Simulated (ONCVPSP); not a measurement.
Lu (Z = 71): excitation energies, all-electron against ONCV

ONCVPSP 4.0.1 input, shortened (lines: element, Z, core and valence counts, functional; n l f; lmax; l rc ep ncon nbas qcut; lloc lpopt rc5 dvloc0; l nproj debl; icmod fcfact rcfact), PBE, scalar-relativistic:

```
  Lu 71.00    9    4        4      upf
    1    0    2.00
    2    0    2.00
    2    1    6.00
    3    0    2.00
    3    1    6.00
    3    2   10.00
    4    0    2.00
    4    1    6.00
    4    2   10.00
    4    3   14.00
    5    0    2.00
    5    1    6.00
    5    2    1.00
    3
    0    1.25    0.00    4    7    5.10
    1    1.30    0.00    4    8    7.40
    2    2.10    0.00    5    9    4.20
    3    1.25    0.00    4    8   14.50
    4    4    1.15    1.00
    0    2    2.60
    1    3    2.00
    2    2    1.50
    3    3    2.20
    1    0.25    0.00
```

In the s channel the program set the typed energies aside and used -2.785, 0.250 Ha.

Energies are relative to the spin-unpolarised reference configuration 4f14 5s2 5p6 5d1; without spin polarisation the order of configurations can differ from experiment. Not all tests gave a result: 1 of 4 tests not solved or not reliable.

```
valence configuration  charge  ΔE all-electron (eV)  error AE − PS (meV)
 4f14 5s2 5p6 5d1 6s1      +1               -13.279                 +4.2
     4f14 5s2 5p6 5d0      +3                19.957                 -6.2
 4f13 5s2 5p6 5d2 6s2       0                -9.720                 +156
```

Time and hardware: the ONCVPSP run behind this took 5.9 s of wall time on one thread (processor not recorded).
